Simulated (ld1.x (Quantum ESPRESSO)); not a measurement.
**Mn (Z = 25): PAW pseudisation with LDA (PZ), scalar-relativistic reference atom.**

manganese, PAW, made with ld1.x (Quantum ESPRESSO) 7.5 (LDA (PZ), scalar-relativistic). Core [Ar], reference 3d5 4s2 4p0. Waves: 4s (bound): rcut 1.40, rcutus 1.90 bohr; 4s channel at 2.2 Ry: rcut 1.40, rcutus 1.90 bohr; 4p (bound, empty): rcut 2.60, rcutus 3.05 bohr; 4p channel at 3.9 Ry: rcut 2.60, rcutus 3.05 bohr; 3d (bound): rcut 1.75, rcutus 2.20 bohr; 3d channel at -0.2 Ry: rcut 1.75, rcutus 2.20 bohr. Local part: all-electron potential smoothed inside 2.20 bohr (lloc = -2). Core correction: Bessel-smoothed model core inside 1.40 bohr. Augmentation charge: BESSEL, radius 1.35 bohr.

Task: Does this generation succeed?

Result: No. ld1.x (Quantum ESPRESSO) 7.5 stopped with "run_pseudo: Errors in PS-KS equation": the pseudo-atom solver did not find the valence states with the expected number of nodes, which is the usual sign of a ghost state. Before that it printed "Warning: n=1, l=0 expected 0 nodes, found 1".

The run behind this lasted 0.71 s of wall time on one thread (processor not recorded).
